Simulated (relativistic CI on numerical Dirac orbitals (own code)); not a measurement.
## Level scheme of Fm IV

These numbers are calculated, not measured: Dirac-Coulomb-Breit CI, KLI orbitals optimised for each configuration, model QED (radiative potential, 1s self-energy scaled to tabulated hydrogen-like ionisation energies), valence Slater integrals scaled by 0.85, P86 correlation estimate, and configurations built on the next ion tied to the tabulated ionisation energy (semi-empirical) (own radial code, finite nucleus).

Configurations in the expansion (outside the closed core [Xe] 4f14 5d10 6s2): 5f¹¹6p⁶, 5f¹⁰6p⁶6d, 5f¹⁰6p⁶7s, 5f¹⁰6p⁶7p, 5f¹⁰6p⁶7d, 5f¹⁰6p⁶8s, 5f¹⁰6p⁶6f, 5f¹⁰6p⁶7f, 5f¹¹6p⁵6d, 5f¹³6p⁴, 5f¹²6p⁵, 5f⁹6p⁶7s², 5f¹⁰6p⁶8p, 5f¹¹6p⁴7s². Levels of other configurations are missing.

The lowest level is 5f¹¹6p⁶ ⁴I°15/2, with 90 % of that term; Hund's rules for 5f¹¹6p⁶ give ⁴I° with J = 15/2, in agreement.

| No. | Configuration | Term | J | E (cm⁻¹) | % | Next component (%) | Landé g | jj configuration (%) |
| --- | --- | --- | --- | --- | --- | --- | --- | --- |
| 1 | 5f¹¹6p⁶ | ⁴I° | 15/2 | 0.0 | 90 | 10 ²K° | 1.186 | 5f7/2^5 (87) |
| 2 | 5f¹¹6p⁶ | ²G° | 9/2 | 9085.3 | 41 | 36 ⁴F° | 1.140 | 5f7/2^5 (96) |
| 3 | 5f¹¹6p⁶ | ²H° | 11/2 | 10794.8 | 54 | 21 ⁴G° | 1.098 | 5f7/2^5 (78) |
| 4 | 5f¹¹6p⁶ | ⁴I° | 13/2 | 12482.8 | 96 | 3 ²K° | 1.102 | 5f5/2^5 5f7/2^6 (95) |
| 5 | 5f¹¹6p⁶ | ²P° | 3/2 | 13463.8 | 36 | 28 ²D° | 1.294 | 5f7/2^5 (93) |
| 6 | 5f¹¹6p⁶ | ⁴I° | 9/2 | 19916.4 | 35 | 32 ⁴F° | 0.986 | 5f5/2^5 5f7/2^6 (90) |
| 7 | 5f¹¹6p⁶ | ²D° | 5/2 | 21398.2 | 48 | 41 ⁴F° | 1.119 | 5f7/2^5 (63) |
| 8 | 5f¹¹6p⁶ | ⁴I° | 11/2 | 22306.3 | 49 | 47 ⁴G° | 1.115 | 5f5/2^5 5f7/2^6 (60) |
| 9 | 5f¹¹6p⁶ | ⁴F° | 7/2 | 23117.6 | 83 | 13 ²G° | 1.190 | 5f5/2^5 5f7/2^6 (87) |
| 10 | 5f¹¹6p⁶ | ⁴S° | 3/2 | 24081.1 | 46 | 28 ⁴F° | 1.244 | 5f5/2^5 5f7/2^6 (94) |
| 11 | 5f¹¹6p⁶ | ²G° | 7/2 | 26456.7 | 35 | 33 ⁴G° | 1.024 | 5f7/2^5 (59) |
| 12 | 5f¹¹6p⁶ | ²K° | 15/2 | 27023.4 | 77 | 13 ²L° | 1.062 | 5f5/2^5 5f7/2^6 (81) |
| 13 | 5f¹¹6p⁶ | ⁴G° | 9/2 | 27964.2 | 58 | 19 ⁴F° | 1.165 | 5f5/2^5 5f7/2^6 (87) |
| 14 | 5f¹¹6p⁶ | ²H° | 11/2 | 31363.8 | 50 | 29 ⁴I° | 1.091 | 5f5/2^4 5f7/2^7 (71) |
| 15 | 5f¹¹6p⁶ | ²P° | 1/2 | 31601.2 | 86 | 13 ⁴D° | 0.578 | 5f5/2^5 5f7/2^6 (95) |
| 16 | 5f¹¹6p⁶ | ²D° | 5/2 | 31972.6 | 43 | 27 ⁴D° | 1.172 | 5f5/2^5 5f7/2^6 (64) |
| 17 | 5f¹¹6p⁶ | ²K° | 13/2 | 33676.2 | 57 | 41 ²I° | 0.993 | 5f5/2^5 5f7/2^6 (87) |
| 18 | 5f¹¹6p⁶ | ⁴I° | 9/2 | 34284.3 | 39 | 29 ⁴G° | 0.984 | 5f5/2^4 5f7/2^7 (74) |
| 19 | 5f¹¹6p⁶ | ⁴F° | 3/2 | 34713.3 | 34 | 20 ²D° | 0.977 | 5f5/2^5 5f7/2^6 (60) |
| 20 | 5f¹¹6p⁶ | ⁴G° | 5/2 | 35963.3 | 47 | 18 ²F° | 0.839 | 5f5/2^5 5f7/2^6 (84) |
| 21 | 5f¹¹6p⁶ | ⁴D° | 7/2 | 37052.0 | 75 | 11 ²G° | 1.331 | 5f5/2^5 5f7/2^6 (72) |
| 22 | 5f¹¹6p⁶ | ²I° | 11/2 | 37218.6 | 57 | 34 ²H° | 1.004 | 5f5/2^5 5f7/2^6 (90) |
| 23 | 5f¹¹6p⁶ | ²L° | 17/2 | 38884.8 | 100 |  | 1.058 | 5f5/2^5 5f7/2^6 (100) |
| 24 | 5f¹¹6p⁶ | ⁴G° | 7/2 | 41242.3 | 49 | 41 ²G° | 0.974 | 5f5/2^4 5f7/2^7 (91) |
| 25 | 5f¹¹6p⁶ | ²D° | 5/2 | 41651.1 | 46 | 27 ⁴F° | 1.021 | 5f5/2^4 5f7/2^7 (89) |
| 26 | 5f¹¹6p⁶ | ⁴D° | 3/2 | 43818.8 | 36 | 23 ²D° | 1.107 | 5f5/2^4 5f7/2^7 (63) |
| 27 | 5f¹¹6p⁶ | ²H° | 9/2 | 44956.2 | 80 | 18 ²G° | 0.947 | 5f5/2^5 5f7/2^6 (74) |
| 28 | 5f¹¹6p⁶ | ²I° | 13/2 | 45359.4 | 58 | 39 ²K° | 1.020 | 5f5/2^4 5f7/2^7 (82) |
| 29 | 5f¹¹6p⁶ | ²D° | 3/2 | 48824.7 | 41 | 21 ²P° | 0.994 | 5f5/2^4 5f7/2^7 (80) |
| 30 | 5f¹¹6p⁶ | ²H° | 9/2 | 49874.6 | 51 | 23 ²G° | 0.956 | 5f5/2^3 5f7/2^8 (82) |
| 31 | 5f¹¹6p⁶ | ²L° | 15/2 | 51197.6 | 86 | 13 ²K° | 0.957 | 5f5/2^4 5f7/2^7 (92) |
| 32 | 5f¹¹6p⁶ | ⁴D° | 5/2 | 51767.9 | 46 | 26 ²D° | 1.148 | 5f5/2^4 5f7/2^7 (87) |
| 33 | 5f¹¹6p⁶ | ⁴D° | 1/2 | 52180.9 | 86 | 13 ²P° | 0.083 | 5f5/2^4 5f7/2^7 (95) |
| 34 | 5f¹¹6p⁶ | ²H° | 11/2 | 53806.5 | 56 | 39 ²I° | 1.030 | 5f5/2^4 5f7/2^7 (96) |
| 35 | 5f¹¹6p⁶ | ²F° | 7/2 | 53969.0 | 60 | 14 ⁴G° | 1.129 | 5f5/2^4 5f7/2^7 (77) |
| 36 | 5f¹¹6p⁶ | ²G° | 7/2 | 58198.1 | 83 | 16 ²F° | 0.929 | 5f5/2^5 5f7/2^6 (83) |
| 37 | 5f¹¹6p⁶ | ²D° | 3/2 | 64191.3 | 61 | 23 ⁴D° | 0.913 | 5f5/2^3 5f7/2^8 (81) |
| 38 | 5f¹⁰6p⁶6d | ⁶H | 15/2 | 66936.8 | 41 | 25 ⁴I | 1.246 | 5f7/2^4 6d3/2 (77) |
| 39 | 5f¹¹6p⁶ | ²F° | 5/2 | 67074.8 | 71 | 16 ²D° | 0.915 | 5f5/2^3 5f7/2^8 (49) |
| 40 | 5f¹¹6p⁶ | ²G° | 9/2 | 67440.0 | 86 | 11 ²H° | 1.088 | 5f5/2^4 5f7/2^7 (77) |
| 41 | 5f¹⁰6p⁶6d | ⁶G | 13/2 | 68066.0 | 46 | 22 ⁴H | 1.291 | 5f7/2^4 6d3/2 (82) |
| 42 | 5f¹⁰6p⁶6d | ⁶I | 17/2 | 68207.4 | 48 | 23 ⁴K | 1.224 | 5f7/2^4 6d3/2 (69) |
| 43 | 5f¹⁰6p⁶6d | ⁶K | 19/2 | 70558.8 | 33 | 33 ⁴L | 1.177 | 5f7/2^4 6d3/2 (74) |
| 44 | 5f¹⁰6p⁶6d | ⁶L | 21/2 | 75727.8 | 73 | 24 ⁴M | 1.208 | 5f7/2^4 6d5/2 (83) |
| 45 | 5f¹⁰6p⁶6d | ⁶K | 19/2 | 76131.4 | 41 | 39 ⁴L | 1.181 | 5f7/2^4 6d5/2 (71) |

Energies count from the lowest computed level; ° marks odd parity. Filled j subshells are mostly left out of the jj labels.

The mean weight of the leading LS term, summed over parents, in these 45 levels is 58 %, and that of the leading jj configuration (from the same eigenvectors) 80 %, so jj coupling describes them better and the LS labels are nominal.

Configurations that consist of the next ion and one excited electron were tied to the tabulated ionisation energy; Rydberg ones are usually within 1,000 to 3,000 cm⁻¹ and the lowest ones within about 6,000 (9,000 in d shells), while levels on excited terms of the next ion carry the error of that term, and the other configurations can be misplaced by 10,000 cm⁻¹ or more. Rates follow the energies as ν³ (E1, M1) or ν⁵ (E2), so rates, branching and lifetimes can be off by large factors. The fine structure of a lone outer electron comes out too small, for d and f at times inverted, and misplaced configurations move strength between like terms.

LS names give the leading component of a level, which can be under half, so a name can repeat, a term be missing and a line seem to break the LS rules.

Run time: the calculation behind this took 15 s on one thread (processor not recorded).
